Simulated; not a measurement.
A set of 12 reactions (ligand exchange), with CCSD(T)/CBS values in kJ/mol:

| reaction | ΔE |
| --- | --- |
| `[Cl][Hf]([Cl])([Cl])[Br]` + `CC[SeH]` → `CC[Se][Hf]([Cl])([Cl])[Cl]` + HBr | 54.3 |
| `C=C[SiH2][S][AlH2]` + `N[SiH3]` → `C=C[SiH2]N[SiH3]` + `[AlH2][SH]` | 5.1 |
| `OC1([SiH3])[SiH2]S1` + `[OH][Cd][O][SiH3]` → `[SiH3][O][Cd][O][SiH3]` + `OC1[SiH2]S1` | -103.6 |
| `N[SiH2][SiH](O)S` + HCl → `O[SiH](S)Cl` + `N[SiH3]` | -112.7 |
| `CC[SiH2]I` + NH₃ → `CC[SiH2]N` + HI | 50.4 |
| `[SiH3][SiH]1[CH2][GeH2]1` + `O[CH2][AlH][Cl]` → `[SiH3]O[CH2][AlH][Cl]` + `[CH2]1[SiH2][GeH2]1` | -81.9 |
| `B[CH2][AlH2]` + `[OH][AlH][CH2]S` → `B[O][AlH][CH2]S` + `[CH3][AlH2]` | -97.3 |
| `C=[C]([GaH2])[InH2]` + `N#CO` → `N#C[O][GaH2]` + `C=[CH][InH2]` | -99.2 |
| `CS[BH][GeH3]` + `[SiH3]N[SiH3]` → `[SiH3][N]([SiH3])[GeH3]` + `BSC` | -12.3 |
| `[SiH3][SiH]1C=CS1` + `[CH3][Ge][OH]` → `[CH3][Ge][O][SiH3]` + `C1=CS[SiH2]1` | -91.9 |
| `O[Si]O[SiH3]` + CH₃OH → `CO[Si]O` + `O[SiH3]` | 11.4 |
| `CBC[SiH2]O` + `[SiH3][SeH]` → `O[SiH2][Se][SiH3]` + `CBC` | -58.7 |

Program: an electronic-structure code. Geometries: PBE0-D4/def2-TZVP. ΔE: electronic, gas phase. CCSD(T)/CBS adds triple-zeta CCSD(T) − MP2 to the extrapolated MP2 energy (def2 sets, frozen cores). This one scheme is used for every species. Functionals use def2-TZVPP. B3LYP here is the variant with VWN-RPA as its local correlation; programs differ in this. Elements past krypton have def2 core potentials. For Br, Cd, Ga, Ge, Hf, I, In, Se outer-core shells are correlated without core-valence functions, which leaves a few kJ/mol of doubt a bond. Scalar relativity is left out up to krypton. Each species was taken in one conformer, which may not be the lowest. Close contacts that the SMILES don't draw, and that count in the energies: H···Hf 2.67 Å in `CC[Se][Hf]([Cl])([Cl])[Cl]`.

Question: Give the mean, mean absolute and largest difference (level minus CCSD(T)/CBS, kJ/mol) for: r2SCAN-D4, B3LYP-D4, ωB97X-V, r2SCAN, PBE0, B3LYP, HF/def2-TZVPP, SCS-MP2/def2-TZVPP, HF/def2-QZVPP, MP2/def2-QZVPP, SCS-MP2/def2-QZVPP, HF/CBS(def2), MP2/CBS(def2), CCSD/CBS(def2). (Estimate.)

Answer: the program gave:
```
             level   mean  mean absolute  largest
         r2SCAN-D4    0.9            3.6    -10.4
          B3LYP-D4   -1.2            3.6    -10.5
           ωB97X-V   -1.3            3.5    -10.1
            r2SCAN    0.8            3.8    -11.2
              PBE0    5.0            6.3     17.0
             B3LYP   -2.1            7.5     16.8
     HF/def2-TZVPP  -12.8           19.4    -42.2
SCS-MP2/def2-TZVPP   -6.0            6.4    -12.4
     HF/def2-QZVPP  -13.6           20.5    -42.8
    MP2/def2-QZVPP   -2.6            4.0     -8.7
SCS-MP2/def2-QZVPP   -5.2            5.4    -12.7
      HF/CBS(def2)  -13.7           20.7    -42.9
     MP2/CBS(def2)   -1.5            4.6     -9.5
    CCSD/CBS(def2)   -1.5            2.9     -6.6
```

The largest T1 diagnostic in the set is 0.016, for `[OH][Cd][O][SiH3]` (customary mark 0.02).

CCSD(T)/CBS is a level of theory with its own doubt, and the functionals carry their triple-zeta basis error, so these figures describe this set and don't rank the functionals.

Wall-clock times of runs on species here (2 to 14 atoms): PBE0-D4/def2-TZVPP single point (47 runs), 0.2 to 7.5 s each on 2 to 4 threads, plus one NVIDIA H100 GPU for 2 of the runs; r2SCAN-D4/def2-TZVPP single point (47 runs), 0.6 to 12 s each on 2 to 4 threads, plus one NVIDIA H100 GPU for 2 of the runs; wB97X-V/def2-TZVPP single point (47 runs), 0.6 to 19 s each on 2 to 4 threads, plus one NVIDIA H100 GPU for 2 of the runs; MP2/def2-QZVPP single point (35 runs), 4.3 to 49 s each on 2 to 4 threads, plus one NVIDIA H100 GPU for 3 of the runs; PBE0-D4/def2-TZVP relaxation (46 runs), 0.65 s to 2.6 min each on 2 to 4 threads, plus one NVIDIA H100 GPU for 2 of the runs; PBE0-D4/def2-TZVP vibrational analysis (37 runs), 1.5 s to 7.9 min each on 2 to 4 threads, plus one NVIDIA H100 GPU for 2 of the runs. They ran on various AMD EPYC, Arm Neoverse and Intel Xeon processors (where recorded). Some hosts and some GPUs were shared, and the program was a development build.
